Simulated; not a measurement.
Start from `[NH2][AlH][CH2]Cl` and change one atom or group to get `[NH2][AlH][CH2][SiH2]Cl`.

PBE0-D4/def2-TZVP geometries, multiplicity 1. Each molecule was computed in one conformer, which needn't be the lowest.

| property | `[NH2][AlH][CH2]Cl` |
| --- | --- |
| size of the dipole moment (PBE/def2-TZVPP) / D | 1.86 |
| HOMO–LUMO gap (PBE0/def2-TZVPP) / eV | 7.04 |
| LUMO energy (PBE0/def2-TZVPP) / eV | -0.33 |
| HOMO energy (B3LYP/def2-TZVPP) / eV | -7.13 |
| HOMO–LUMO gap (B3LYP/def2-TZVPP) / eV | 6.55 |
| HOMO energy (PBE0/def2-TZVPP) / eV | -7.37 |

Problem. What does the change do to each property? (Best estimate.)

Solution. Computed: 
```json
{"property": "size of the dipole moment (PBE/def2-TZVPP) / D", "`[NH2][AlH][CH2][SiH2]Cl`": "0.96", "shift": "-0.90"}
{"property": "HOMO–LUMO gap (PBE0/def2-TZVPP) / eV", "`[NH2][AlH][CH2][SiH2]Cl`": "7.02", "shift": "-0.02"}
{"property": "LUMO energy (PBE0/def2-TZVPP) / eV", "`[NH2][AlH][CH2][SiH2]Cl`": "-0.49", "shift": "-0.16"}
{"property": "HOMO energy (B3LYP/def2-TZVPP) / eV", "`[NH2][AlH][CH2][SiH2]Cl`": "-7.27", "shift": "-0.14"}
{"property": "HOMO–LUMO gap (B3LYP/def2-TZVPP) / eV", "`[NH2][AlH][CH2][SiH2]Cl`": "6.57", "shift": "0.02"}
{"property": "HOMO energy (PBE0/def2-TZVPP) / eV", "`[NH2][AlH][CH2][SiH2]Cl`": "-7.51", "shift": "-0.14"}
```

Dipoles are sizes alone; their direction can turn.

B3LYP here is the variant with VWN-RPA as its local correlation; programs differ in this.

Positive LUMOs are unbound, so they and the gaps depend on the basis.

Wall times of runs on species here (9 to 12 atoms): PBE0-D4/def2-TZVPP single point (2 runs), 3.1 to 3.8 s each on 2 to 4 threads; PBE0-D4/def2-TZVP relaxation (2 runs), 28 to 61 s each on 2 to 4 threads; PBE0-D4/def2-TZVP vibrational analysis, 2.6 min on 2 threads. They ran on Arm Neoverse V1 or Intel Xeon Platinum 8488C. The hosts were shared, so the times are rough. The program was a development build.
